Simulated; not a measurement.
A set of 12 reactions (group exchange), with CCSD(T)/CBS values in kJ/mol:

```tsv
reaction	ΔE
`C[Se]C` + `CO[SiH3]` → `CO[SiH2][Se]C` + CH₄	-121.3
`CCN=C=CO` + `[GaH2][SeH]` → `C[CH2][GaH][SeH]` + `N=C=CO`	-41.7
`C/C=[C](\N)[AlH2]` + `BO` → `O[BH][AlH2]` + `C/C=C/N`	53.5
`O[SiH2]CS` + `COC1=NC1` → `O[SiH2]C1=NC1` + `COCS`	26.0
`[NH2][GeH2][CH]=S` + `CC#CC#CC` → `CC#[C][GeH2][NH2]` + `CC#CC=S`	-25.0
`[AlH2][NH][SiH2]O[SiH3]` + `ClC1C[SiH2]1` → `[AlH2][C]1(Cl)C[SiH2]1` + `N[SiH2]O[SiH3]`	86.4
`COB(N)O` + CH₄ → `COB(C)N` + H₂O	114.0
`SCO[SiH2]S` + `NCS` → `NC(S)CS` + `O[SiH2]S`	-60.9
`[CH3][AlH][Se]C` + `C=CC(F)Cl` → `C[Se][AlH][F]` + `C=CC(C)Cl`	-233.1
`[OH][Ga]([Cl])[O][SiH3]` + `CBN` → `CB(N)[SiH3]` + `[OH][Ga]([OH])[Cl]`	115.3
`C[Se]C` + `C[Si]S` → `CC[Si]S` + `C[SeH]`	19.9
`CS[SiH](O)S` + `O[SiH3]` → `O[SiH2][SiH](O)S` + CH₃SH	76.6
```

Gas-phase electronic energies from the program, PBE0-D4/def2-TZVP geometries. CBS: MP2 limit from def2 TZ/QZ plus the TZ coupled-cluster correction, frozen cores. This one scheme is used for every species. Double bonds are as drawn, so ΔE can hold a change between cis and trans. Functionals use def2-TZVPP. B3LYP here is the variant with VWN-RPA as its local correlation; programs differ in this. For Ga, Ge, Se outer-core shells are correlated without core-valence functions, which leaves a few kJ/mol of doubt a bond. Scalar relativity is left out up to krypton. One conformer a species, not always the lowest. Close contacts that the SMILES don't draw, and that count in the energies: Cl···Al 2.46 Å in `[AlH2][C]1(Cl)C[SiH2]1`.

(1) Give the mean, mean absolute and largest difference (level minus CCSD(T)/CBS, kJ/mol) for: PBE-D4, B3LYP-D4, ωB97M-V, PBE, r2SCAN, B3LYP, HF/def2-TZVPP, MP2/def2-TZVPP, CCSD/def2-TZVPP, CCSD(T)/def2-TZVPP, HF/def2-QZVPP, MP2/def2-QZVPP, HF/CBS(def2), CCSD/CBS(def2). (Best estimate.)

The largest T1 diagnostic in the set is 0.016, for `CC#CC=S` (customary mark 0.02).

CCSD(T)/CBS is a level of theory with its own doubt, and the functionals carry their triple-zeta basis error, so these figures describe this set and don't rank the functionals.

Answers

(1) Computed: 
```tsv
level	mean	mean absolute	largest
PBE-D4	-0.5	9.6	-25.4
B3LYP-D4	3.6	4.7	13.4
ωB97M-V	2.9	3.9	14.1
PBE	0.1	10.2	25.3
r2SCAN	2.7	5.7	16.4
B3LYP	4.5	7.0	14.7
HF/def2-TZVPP	8.9	12.7	31.3
MP2/def2-TZVPP	2.1	4.7	10.2
CCSD/def2-TZVPP	1.8	4.3	8.0
CCSD(T)/def2-TZVPP	1.2	2.8	5.8
HF/def2-QZVPP	9.2	12.8	33.4
MP2/def2-QZVPP	1.5	4.7	11.0
HF/CBS(def2)	9.2	12.8	33.7
CCSD/CBS(def2)	0.6	1.9	4.1
```

Wall-clock times of runs on species here (3 to 13 atoms): PBE-D4/def2-TZVPP single point (46 runs), 0.25 to 7.5 s each on 2 to 4 threads, plus one NVIDIA H100 GPU for one of the runs; B97M-V/def2-TZVPP single point (33 runs), 0.55 to 17 s each on 2 to 4 threads; MP2/def2-QZVPP single point (40 runs), 3.4 to 43 s each on 2 to 4 threads, plus one NVIDIA H100 GPU for 3 of the runs; PBE0-D4/def2-TZVP vibrational analysis (33 runs), 0.8 s to 6.8 min each on 2 to 4 threads. They ran on various AMD EPYC, Arm Neoverse and Intel Xeon processors (where recorded). Some hosts and some GPUs were shared, so the times are rough. The program was a development build.
